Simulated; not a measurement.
Values are calculated unless marked as measured or tabulated.
Lr3+, 100 electrons, occupied as [Xe] 4f14 5d10 5f14 6s1 6p6 6f1 (not the ground configuration). Code: a radial shooting solver on a logarithmic mesh with Libxc functionals. Model: Dirac Kohn-Sham, LDA (Slater exchange, VWN5 correlation), spin-unpolarised, spherical densities, point nucleus; open shells fill j = l - 1/2 first.

Normalised radial functions P(r) = r R(r) (large component), r in bohr:

| r | 6p1/2 | 5f7/2 | 6f5/2 |
|---|---|---|---|
| 0.0006761 | 0.0173 | 0.0000 | 0.0000 |
| 0.001101 | 0.0252 | 0.0000 | 0.0000 |
| 0.001794 | 0.0376 | 0.0000 | 0.0000 |
| 0.002923 | 0.0574 | 0.0000 | 0.0000 |
| 0.004761 | 0.0885 | 0.0000 | 0.0000 |
| 0.007757 | 0.1341 | 0.0001 | 0.0000 |
| 0.01264 | 0.1873 | 0.0006 | 0.0001 |
| 0.02058 | 0.2094 | 0.0033 | 0.0007 |
| 0.03353 | 0.1128 | 0.0167 | 0.0033 |
| 0.05463 | -0.1456 | 0.0711 | 0.0135 |
| 0.08899 | -0.2759 | 0.2320 | 0.0426 |
| 0.145 | 0.1499 | 0.5040 | 0.0893 |
| 0.2362 | 0.3267 | 0.5322 | 0.0886 |
| 0.3847 | -0.4721 | -0.1681 | -0.0398 |
| 0.6268 | -0.0855 | -1.0034 | -0.1707 |
| 1.021 | 1.0103 | -0.9603 | -0.0957 |
| 1.663 | 0.7075 | -0.4441 | 0.1523 |
| 2.731 | 0.1231 | -0.0978 | 0.4433 |
| 4.45 | 0.0040 | -0.0074 | 0.5087 |
| 7.249 | 0.0000 | -0.0001 | 0.1983 |
| 11.81 | 0.0000 | 0.0000 | 0.0132 |

6p1/2: eigenvalue -79.202 eV, 4 radial nodes at r = 0.0426, 0.128, 0.294, 0.647 bohr, <r> = 1.27 bohr, 90 % of the charge inside 1.83 bohr. 5f7/2: eigenvalue -45.751 eV, 1 radial node at r = 0.353 bohr, <r> = 0.978 bohr, 90 % of the charge inside 1.54 bohr. 6f5/2: eigenvalue -11.791 eV, 2 radial nodes at r = 0.343, 1.27 bohr, <r> = 4.29 bohr, 90 % of the charge inside 6.26 bohr.

Time and hardware: the run behind this took 0.34 s of wall time on one thread (processor not recorded).
